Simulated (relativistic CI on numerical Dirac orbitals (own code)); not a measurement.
**One change at a time: Ac62+**

Base calculation: Dirac-Coulomb-Breit CI, KLI orbitals optimised for each configuration, a model potential for QED, unscaled Slater integrals.

Configurations in the expansion (outside the closed core [Ne]): 3s2 3p6 3d9, 3s2 3p5 3d10, 3s 3p6 3d10, 3s2 3p6 3d8 4s, 3s2 3p6 3d8 4p, 3s2 3p4 3d10 4s, 3s2 3p6 3d8 4d, 3s2 3p5 3d9 4s, 3s2 3p4 3d10 4p, 3s2 3p6 3d8 4f, 3s2 3p4 3d10 4d, 3s2 3p5 3d9 4p, 3s 3p5 3d10 4s, 3s2 3p6 3d7 4s2, 3s 3p5 3d10 4p, 3s2 3p5 3d9 4d, 3s2 3p6 3d7 4s 4p, 3s 3p6 3d9 4s, 3s 3p5 3d10 4d, 3s2 3p5 3d9 4f, 3s2 3p6 3d8 5s, 3s2 3p6 3d7 4p2, 3s2 3p6 3d7 4s 4d, 3p6 3d10 4s, 3s2 3p6 3d8 5p, 3s2 3p5 3d8 4s2, 3s 3p6 3d9 4p, 3s2 3p6 3d7 4p 4d, 3s2 3p6 3d8 5d, 3p6 3d10 4p, 3s2 3p6 3d8 5f, 3s2 3p5 3d8 4s 4p, 3s2 3p6 3d8 5g, 3s2 3p6 3d7 4d2, 3s 3p6 3d9 4d, 3p6 3d10 4d. Levels of other configurations are missing.

Variants: (1) non-relativistic limit. Shifts of the energy above 3s2 3p6 3d9 2D_5/2, in eV, for the lowest level and the first level of each name with at least 55 % of one term (blank where a level changes its place among those of its configuration and J or its character, or is not in the variant):

```
                  Level     Base      Δ(1)
     3s2 3p6 3d9 2D_5/2     0.00      0.00
     3s2 3p6 3d9 2D_3/2   162.13   -162.13
   3s2 3p5 3d10 2P°_3/2   656.69   -193.84
   3s2 3p5 3d10 2P°_1/2  1440.77   -977.92
     3s 3p6 3d10 2S_1/2  1765.54  -1044.73
  3s2 3p6 3d8 4s 4F_9/2  2548.73   +418.31
  3s2 3p6 3d8 4s 2F_7/2  2552.72          
  3s2 3p6 3d8 4s 4F_7/2  2710.14          
  3s2 3p6 3d8 4s 4F_5/2  2711.27          
 3s2 3p6 3d8 4p 2P°_1/2  2721.84          
  3s2 3p6 3d8 4s 2G_9/2  2728.45   +263.92
  3s2 3p6 3d8 4s 2G_7/2  2729.48   +262.90
  3s2 3p6 3d8 4s 2P_1/2  2732.25   +257.18
 3s2 3p6 3d8 4p 2H°_9/2  2861.87          
  3s2 3p6 3d8 4s 4F_3/2  2879.05          
3s2 3p6 3d8 4p 4G°_11/2  2962.75   +111.97
 3s2 3p6 3d8 4p 4F°_9/2  2966.85          
 3s2 3p6 3d8 4p 4G°_9/2  3124.30          
 3s2 3p6 3d8 4p 4F°_7/2  3126.55          
3s2 3p6 3d8 4p 2H°_11/2  3140.53    -43.00
```

At this charge energies of transitions that change n are usually good to better than 1 %, and those within a shell (Δn = 0) to a few per cent.

Ionisation energy from the two ground configurations alone: base 6922.59 eV. The NIST ASD value (theoretical) is 6923 eV.

LS names give the leading component of a level, which can be under half, so a name can repeat, a term be missing and a line seem to break the LS rules.

Timing: of two timed runs behind this, the shorter took 2.8 s of wall time and the longer 5.2 s, on one thread (processor not recorded).
